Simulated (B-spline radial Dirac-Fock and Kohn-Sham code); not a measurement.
# Compton profile of Md⁹⁷⁺

System: the Md⁹⁷⁺ ion, configuration [He] 2s2.

Method: the impulse approximation on Dirac-Fock densities. Computed with a radial atomic solver. pz is in atomic units of momentum; subshell profiles are per electron, for a selection of subshells; open shells are spread over both j values by their weights.

| pz | J total | J 1s1/2 | J 2s1/2 |
| --- | --- | --- | --- |
| 7 | 0.05239 | 0.00625 | 0.0199 |
| 10 | 0.04833 | 0.00619 | 0.0180 |
| 15 | 0.04007 | 0.00603 | 0.0140 |
| 20 | 0.03160 | 0.00583 | 0.00997 |
| 30 | 0.01870 | 0.00529 | 0.00405 |
| 40 | 0.01219 | 0.00466 | 0.00143 |
| 60 | 0.007870 | 0.00338 | 0.000557 |
| 100 | 0.003968 | 0.00157 | 0.000415 |

Question: What is the peak value J(0), and which subshell contributes most to it?

Answer: J(0) = 0.05675. The 2s1/2 subshell gives the largest part, 78 %.

Mean momentum ⟨p⟩ by subshell (a.u.): 1s1/2 136, 2s1/2 50.0.
